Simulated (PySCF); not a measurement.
## Assignment exercise: C₅H₅F₃

Molfile (atoms numbered from 1):
```
C5H5F3
     RDKit          3D

 13 13  0  0  0  0  0  0  0  0999 V2000
    2.2067    0.5342   -1.7684 F   0  0  0  0  0  0  0  0  0  0  0  0
    2.1774    0.2048   -0.4777 C   0  0  0  0  0  0  0  0  0  0  0  0
    3.4055    0.1293    0.0177 F   0  0  0  0  0  0  0  0  0  0  0  0
    1.0455   -0.0075    0.1863 C   0  0  0  0  0  0  0  0  0  0  0  0
    1.1217   -0.3361    1.4912 F   0  0  0  0  0  0  0  0  0  0  0  0
   -0.3046    0.0840   -0.3873 C   0  0  0  0  0  0  0  0  0  0  0  0
   -1.3771   -0.8511    0.1141 C   0  0  0  0  0  0  0  0  0  0  0  0
   -1.4328    0.5940    0.4747 C   0  0  0  0  0  0  0  0  0  0  0  0
   -0.3000    0.3458   -1.4362 H   0  0  0  0  0  0  0  0  0  0  0  0
   -2.0774   -1.2366   -0.6098 H   0  0  0  0  0  0  0  0  0  0  0  0
   -1.1013   -1.5560    0.8833 H   0  0  0  0  0  0  0  0  0  0  0  0
   -2.1719    1.2230    0.0044 H   0  0  0  0  0  0  0  0  0  0  0  0
   -1.1960    0.8727    1.4898 H   0  0  0  0  0  0  0  0  0  0  0  0
  1  2  1  0
  2  3  1  0
  2  4  2  3
  4  5  1  0
  4  6  1  0
  6  7  1  0
  7  8  1  0
  8  6  1  0
  6  9  1  0
  7 10  1  0
  7 11  1  0
  8 12  1  0
  8 13  1  0
M  END
```

Theoretical values (PySCF 2.14): J: B3LYP/pcJ-1 (spin–dipole term only in couplings to heteroatoms), geometry from GFN2-xTB, shielding tensors at PBE0/pcSseg-1 (GIAO). Averaged over atoms made equivalent by symmetry, fast rotation or ring inversion, relativity neglected, one computed conformer, gas phase.

δ = σ(ref) − σ, references computed at the same level: $^{13}$C (186.93 ppm) and $^{1}$H (31.72 ppm) against TMS.

Question: Assign these signals to the numbered atoms. $^{13}$C{$^{1}$H} NMR (computed): δ 167.8 (ddd, J = 371.4, 352.9, 48.6 Hz), 138.6 (ddd, J = 298.7, 50.9, 13.7 Hz), 10.4 (ddd, J = 18.4, 2.9, 1.9 Hz), 6.1.

Answer: 
167.8 → C2, fully substituted alkene carbon
138.6 → C4, fully substituted alkene carbon: the olefinic region
10.4 → C6, three-membered-ring carbon: carbons of three-membered rings are unusually shielded
6.1 → C7/C8, three-membered-ring carbon

Question: Assign these signals to the numbered atoms. $^{1}$H NMR (400 MHz, computed): δ 1.59 (m, 1H), 0.89 (m, 2H), 0.83 (m, 2H).

Answer: 
1.59 → H9, hydrogen on a three-membered-ring carbon: cyclopropane-type protons are shielded by the ring
0.89 → H11/H13, hydrogen on a three-membered-ring carbon
0.83 → H10/H12, hydrogen on a three-membered-ring carbon

H11/H13 and H10/H12 lie closer than the usual error of such a calculation, so a measured spectrum could show them in the other order.

C–F couplings over four or more bonds (about 3 Hz to the para carbon of a fluoroarene) are left out. Common functionals overestimate the size of one-bond C–F couplings by tens of Hz; these are unscaled. Splittings below 1 Hz are ignored in the labels, and close J values are merged. Couplings among chemically equivalent protons are left out too, so labels in AA′BB′ or AA′XX′ sets are apparent multiplicities. Unscaled 3J(H,H) at this level run about 10 % above measured values. Shifts are as computed. Against solution values, carbons near 30 ppm lie about +3 ppm off and those near 130 ppm about +5 ppm. Of 1211 compounds with measured shifts, 218 miss one by over three times the rms of a fit or turn the order of signals round; such compounds aren't used in these exercises. Vicinal couplings across rotatable single bonds and in flexible rings belong to the one computed conformer; a conformer average would change them.

Wall time of the runs with 13 atoms in the input: PBE0/pcSseg-1 NMR shielding, 13 s; B3LYP/pcJ-1 indirect spin-spin coupling, 69 s. They ran on one thread (processor not recorded). The times give a sense of scale, and aren't a controlled comparison.
